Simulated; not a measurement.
The nobelium ion No+, configuration [Rn] 5f14 6d1 (not the ground configuration).

All-electron calculation, scalar-relativistic Kohn-Sham, SCAN, spin-unpolarised, spherical densities, finite nucleus; meta-GGA in the generalised Kohn-Sham scheme; Fermi nuclear charge, rms radius 5.9 fm (estimated from 0.836 A^(1/3) + 0.57 fm). Program: a radial shooting solver on a logarithmic mesh with Libxc functionals.

Energy parts (hartree):
total: -36546.6562
kinetic: 45167.0261
electron-nucleus: -94528.5579
Hartree: 13387.7106
exchange-correlation: -572.8350

Orbitals (lengths in bohr, moments of r in powers of bohr; <r^-3> diverges for s and p1/2):
orbital  occ.  eigenvalue (hartree)   <1/r>  <r^-3>      <r^2>
1s          2             -5515.908   149.8       -  0.0001927
2s          2             -1076.347   35.42       -   0.002835
2p          6             -856.6590   27.63   74780   0.002706
3s          2             -281.1095   12.90       -    0.01822
3p          6             -221.3454   10.76   18920    0.02050
3d         10             -177.4754   9.829    1884    0.01729
4s          2             -76.13034   5.647       -    0.08233
4p          6             -56.65345   4.820    5252    0.09917
4d         10             -39.85279   4.339   486.8     0.1073
4f         14             -23.13215   3.995   112.6     0.1006
5s          2             -17.77028   2.616       -     0.3337
5p          6             -11.51480   2.215    1367     0.4319
5d         10              -5.69493   1.868   107.9     0.5791
5f         14              -0.44491   1.282   13.19      1.390
6s          2              -2.54899   1.093       -      1.655
6p          6              -1.18001  0.8160   184.1      2.803
6d          1              -0.20303  0.4206   4.005      11.63

The highest occupied level is 6d at -5.525 eV. Summed over all electrons, <r^2> = 63.86 bohr^2, which gives a Langevin (diamagnetic) susceptibility term of -50.6 x 10^-6 cm^3/mol. The electron density at the nucleus is 1.636e+07 e/bohr^3 (large components only). The density falls to 0.001 e/bohr^3 at r = 4.05 bohr.

Empty levels of this run are not shown, since the potential may be unsettled where no density lies.

Time and hardware: the run behind this took 0.18 s on one thread (processor not recorded).
